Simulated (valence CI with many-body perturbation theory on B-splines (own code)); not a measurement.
Level structure of Sg93+

Calculated by relativistic CI+MBPT: three valence electrons over a frozen Dirac-Fock core [Ne], radial functions for each j: 11 s, 11 p, 9 d, 7 f, 5 g, 2 h, 1 i, with the one-electron correlation potential Σ1, the two-electron term Σ2, the three-electron term Σ3, Breit, model QED; selected CI, second order for the rest (own B-spline code, finite nucleus).

The last digits are not significant, and no measured levels were compared; by estimate large intervals hold to a few tenths of a per cent, small ones and those within an open d or f shell to about a per cent.

Levels 46 to 70 of 70, with energies above the lowest level, (3s^2 3p1/2) J=1/2. "Leading %" is the weight of the configuration and term that name the level; weights of strongly mixed levels are sums over their largest components and can fall short. In the jj column 3d3/2^4 stands for four electrons in 3d with j = 3/2. Lifetimes count E1, E2, E3, M1 and M2 decay at the calculated energies, and are blank where another channel may lead or the interval is too uncertain; long ones can be off by a factor of two.

```csv
No.,Configuration,Term,J,E (× 10³ cm⁻¹),Leading %,Lifetime,Second component,Leading jj
46,3s 3p 3d,4D°,7/2,44372,50,219 fs,39 % 3s 3p 3d 2F°,3s 3p3/2 3d5/2 (99 %)
47,3s 3p 3d,2D°,3/2,44444,45,87.3 fs,34 % 3s 3p 3d 2P°,3s 3p3/2 3d5/2 (99 %)
48,3s 3p 3d,2F°,7/2,44644,70,10.5 fs,17 % 3s 3p 3d 4D°,3s 3p3/2 3d5/2 (100 %)
49,3s 3p 3d,2P°,1/2,44730,82,218 fs,9 % 3s 3p 3d 4D°,3s 3p3/2 3d5/2 (99 %)
50,3s 3p 3d,2P°,3/2,44879,72,10.3 fs,10 % 3s 3p 3d 4P°,3s 3p3/2 3d5/2 (100 %)
51,3s 3p 3d,2D°,5/2,44900,61,10.8 fs,22 % 3s 3p 3d 2F°,3s 3p3/2 3d5/2 (99 %)
52,3p 3d2,4G°,5/2,45834,50,55.9 fs,38 % 3p 3d2 2F°,3p1/2 3d3/2^2 (100 %)
53,3p 3d2,2P°,1/2,46432,50,16.8 fs,35 % 3p 3d2 4D°,3p1/2 3d3/2^2 (100 %)
54,3p 3d2,2D°,3/2,46452,43,8.58 fs,31 % 3p 3d2 4F°,3p1/2 3d3/2^2 (100 %)
55,3p2 3d,4D,7/2,46725,47,19.3 fs,26 % 3p2 3d 4F,3p1/2 3p3/2 3d5/2 (92 %)
56,3p2 3d,2G,9/2,46766,53,52.1 fs,27 % 3p2 3d 4F,3p1/2 3p3/2 3d5/2 (80 %)
57,3p2 3d,2P,3/2,46864,50,23.7 fs,18 % 3p2 3d 4P,3p1/2 3p3/2 3d5/2 (89 %)
58,3p2 3d,2D,5/2,46884,37,39.6 fs,13 % 3p2 3d 2F,3p1/2 3p3/2 3d5/2 (79 %)
59,3s 3d2,4F,7/2,46968,38,29.8 fs,27 % 3p2 3d 2F,3s 3d3/2 3d5/2 (50 %)
60,3p2 3d,4P,5/2,47072,41,17.7 fs,28 % 3p2 3d 2F,3p1/2 3p3/2 3d5/2 (86 %)
61,3s 3d2,4F,5/2,47158,55,14.0 fs,16 % 3s 3d2 4P,3s 3d3/2 3d5/2 (92 %)
62,3p2 3d,2P,1/2,47167,36,79.2 fs,30 % 3p2 3d 2S,3p1/2 3p3/2 3d5/2 (70 %)
63,3s 3d2,4P,3/2,47247,69,13.1 fs,12 % 3p2 3d 2D,3s 3d3/2 3d5/2 (77 %)
64,3p2 3d,2D,3/2,47249,32,26.3 fs,13 % 3s 3d2 4P,3p1/2 3p3/2 3d5/2 (58 %)
65,3s 3d2,4F,7/2,47263,36,13.9 fs,29 % 3s 3d2 2G,3s 3d3/2 3d5/2 (65 %)
66,3s 3d2,2G,9/2,47428,60,9.23 fs,21 % 3s 3d2 4F,3s 3d3/2 3d5/2 (80 %)
67,3s 3d2,2G,7/2,47521,50,9.58 fs,21 % 3s 3d2 2F,3s 3d3/2 3d5/2 (76 %)
68,3s 3d2,2F,5/2,47526,39,8.28 fs,24 % 3s 3d2 4P,3s 3d3/2 3d5/2 (73 %)
69,3s 3d2,2P,3/2,47634,35,8.18 fs,17 % 3s 3d2 2D,3s 3d3/2 3d5/2 (71 %)
70,3s 3d2,2P,1/2,47742,45,7.73 fs,24 % 3s 3d2 4P,3s 3d3/2 3d5/2 (69 %)
```

Where two levels of one J and parity lie close, their mixing, g and order are uncertain.

The calculation behind this took 99 s on one thread of Arm Neoverse V1. The host was shared, so the time is rough.
